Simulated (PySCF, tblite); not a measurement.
Isomers of C3H7FO3Si2. Calculated harmonic vibrations of the isolated species, GFN2-xTB (tblite), most abundant isotopes, no scaling. Against measured fundamentals such values can be off by several per cent, at times by over 20. Modes of hydrogen on silicon can be 10 to 20 % off. One conformer each.

Electronic energies: PBE0/pcSseg-1 single points on the GFN2-xTB geometries (PySCF, gas phase).

| SMILES | electronic energy, lowest = 0 (kJ/mol) |
| --- | --- |
| O=C(O)[C@]1(F)C[SiH2]O[SiH2]1 | 236.8 |
| O=C(O)[C@@H]1C[Si@@H](F)O[SiH2]1 | 0.0 |
| O=CO[C@@H]1C[Si@@H](F)O[SiH2]1 | 56.1 |
| O=C(O)[C@@H]1[Si@H](F)C[Si@@H]1O | 72.8 |
| O=CO[C@@H]1C[Si@H](F)O[SiH2]1 | 58.0 |
| O=C(O)[C@@H]1[Si@H](O)C[Si@H]1F | 69.6 |

Task: How do GFN2-xTB zero-point energies change the relative energies?

Result: 
```json
{"SMILES": "O=C(O)[C@@H]1C[Si@@H](F)O[SiH2]1", "ZPE (kJ/mol)": "266.4", "of it from modes above 1550 cm⁻¹": "127.5", "electronic (kJ/mol)": "0.0", "with ZPE, lowest = 0 (kJ/mol)": "0.0", "lowest mode (cm⁻¹)": "70", "rings": "1"}
{"SMILES": "O=CO[C@@H]1C[Si@@H](F)O[SiH2]1", "ZPE (kJ/mol)": "267.6", "of it from modes above 1550 cm⁻¹": "123.4", "electronic (kJ/mol)": "56.1", "with ZPE, lowest = 0 (kJ/mol)": "57.2", "lowest mode (cm⁻¹)": "64", "rings": "1"}
{"SMILES": "O=CO[C@@H]1C[Si@H](F)O[SiH2]1", "ZPE (kJ/mol)": "267.5", "of it from modes above 1550 cm⁻¹": "123.3", "electronic (kJ/mol)": "58.0", "with ZPE, lowest = 0 (kJ/mol)": "59.0", "lowest mode (cm⁻¹)": "64", "rings": "1"}
{"SMILES": "O=C(O)[C@@H]1[Si@H](O)C[Si@H]1F", "ZPE (kJ/mol)": "264.0", "of it from modes above 1550 cm⁻¹": "133.5", "electronic (kJ/mol)": "69.6", "with ZPE, lowest = 0 (kJ/mol)": "67.2", "lowest mode (cm⁻¹)": "41", "rings": "1"}
{"SMILES": "O=C(O)[C@@H]1[Si@H](F)C[Si@@H]1O", "ZPE (kJ/mol)": "264.2", "of it from modes above 1550 cm⁻¹": "133.1", "electronic (kJ/mol)": "72.8", "with ZPE, lowest = 0 (kJ/mol)": "70.6", "lowest mode (cm⁻¹)": "41", "rings": "1"}
{"SMILES": "O=C(O)[C@]1(F)C[SiH2]O[SiH2]1", "ZPE (kJ/mol)": "256.3", "of it from modes above 1550 cm⁻¹": "122.9", "electronic (kJ/mol)": "236.8", "with ZPE, lowest = 0 (kJ/mol)": "226.7", "lowest mode (cm⁻¹)": "67", "rings": "1"}
```

The zero-point energies span 11.3 kJ/mol, from `O=C(O)[C@]1(F)C[SiH2]O[SiH2]1` to `O=CO[C@@H]1C[Si@@H](F)O[SiH2]1`. The order is unchanged.

Task: And how do the electronic energies of GFN2-xTB itself compare?

Result: `O=C(O)[C@@H]1C[Si@@H](F)O[SiH2]1` 0.0; `O=CO[C@@H]1C[Si@@H](F)O[SiH2]1` 25.3; `O=CO[C@@H]1C[Si@H](F)O[SiH2]1` 25.0; `O=C(O)[C@@H]1[Si@H](O)C[Si@H]1F` 205.4; `O=C(O)[C@@H]1[Si@H](F)C[Si@@H]1O` 208.8; `O=C(O)[C@]1(F)C[SiH2]O[SiH2]1` 184.3 kJ/mol, lowest = 0. Against the energies above, taken from the same isomer `O=C(O)[C@@H]1C[Si@@H](F)O[SiH2]1`, the largest difference is 136.0 kJ/mol.

Task: What do entropy and thermal enthalpy add at 298.15 K and 1 bar (rigid rotor, harmonic oscillator, one conformer each)?

Result: 
```tsv
SMILES	point group	symmetry number	S (J/(mol K))	H − H(0) (kJ/mol)	ZPE + H − H(0) − TS (kJ/mol)
O=C(O)[C@@H]1C[Si@@H](F)O[SiH2]1	C1	1	414.8	29.52	172.3
O=CO[C@@H]1C[Si@@H](F)O[SiH2]1	C1	1	410.7	28.93	174.0
O=CO[C@@H]1C[Si@H](F)O[SiH2]1	C1	1	410.2	28.91	174.0
O=C(O)[C@@H]1[Si@H](O)C[Si@H]1F	C1	1	436.4	31.63	165.5
O=C(O)[C@@H]1[Si@H](F)C[Si@@H]1O	C1	1	433.6	31.41	166.3
O=C(O)[C@]1(F)C[SiH2]O[SiH2]1	C1	1	416.7	30.13	162.2
```

Wall-clock times with 16 atoms in the input: PBE0/pcSseg-1 NMR shielding in PySCF (6 runs), 41 to 51 s each. They ran on one thread of Arm Neoverse V1. The hosts were shared, so the times are rough.
